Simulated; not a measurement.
Er II, configuration [Kr] 4d10 4f12 5s1 5p6 6s1 6p1 (not the ground configuration).

Calculated with a radial shooting solver on a logarithmic mesh with Libxc functionals: Dirac Kohn-Sham, LDA (Slater exchange, Perdew-Wang correlation), spin-unpolarised, spherical densities, point nucleus; open shells fill j = l - 1/2 first.

Energy parts (eV):
| part | energy |
|---|---|
| total | -356175.14 |
| kinetic | 393096.81 |
| electron-nucleus | -880689.70 |
| Hartree | 138776.26 |
| exchange-correlation | -7358.52 |

Orbitals (lengths in bohr, moments of r in powers of bohr):
1s1/2: occ. 2; eigenvalue (eV) -57272.05; <r^4> 8.661e-07
2s1/2: occ. 2; eigenvalue (eV) -9628.762; <r^4> 0.0001340
2p1/2: occ. 2; eigenvalue (eV) -9174.741; <r^4> 0.00008197
2p3/2: occ. 4; eigenvalue (eV) -8258.809; <r^4> 0.0001119
3s1/2: occ. 2; eigenvalue (eV) -2167.220; <r^4> 0.005095
3p1/2: occ. 2; eigenvalue (eV) -1967.651; <r^4> 0.004568
3p3/2: occ. 4; eigenvalue (eV) -1775.334; <r^4> 0.005759
3d3/2: occ. 4; eigenvalue (eV) -1432.970; <r^4> 0.004045
3d5/2: occ. 6; eigenvalue (eV) -1390.897; <r^4> 0.004345
4s1/2: occ. 2; eigenvalue (eV) -438.0733; <r^4> 0.1247
4p1/2: occ. 2; eigenvalue (eV) -358.3741; <r^4> 0.1399
4p3/2: occ. 4; eigenvalue (eV) -314.9650; <r^4> 0.1774
4d3/2: occ. 4; eigenvalue (eV) -183.6008; <r^4> 0.2470
4d5/2: occ. 6; eigenvalue (eV) -175.7198; <r^4> 0.2669
4f5/2: occ. 6; eigenvalue (eV) -17.7964; <r^4> 2.055
4f7/2: occ. 6; eigenvalue (eV) -16.6905; <r^4> 2.291
5s1/2: occ. 1; eigenvalue (eV) -65.5864; <r^4> 4.436
5p1/2: occ. 2; eigenvalue (eV) -43.5818; <r^4> 7.377
5p3/2: occ. 4; eigenvalue (eV) -37.8382; <r^4> 9.863
6s1/2: occ. 1; eigenvalue (eV) -11.5472; <r^4> 227.8
6p1/2: occ. 1; eigenvalue (eV) -7.5575; <r^4> 511.6
6p3/2: occ. 0; eigenvalue (eV) -6.9629; <r^4> 638.9

The highest occupied level is 6p1/2 at -7.558 eV. The density falls to 0.001 e/bohr^3 at r = 4.93 bohr.

The run behind this took 0.18 s on one thread (processor not recorded).
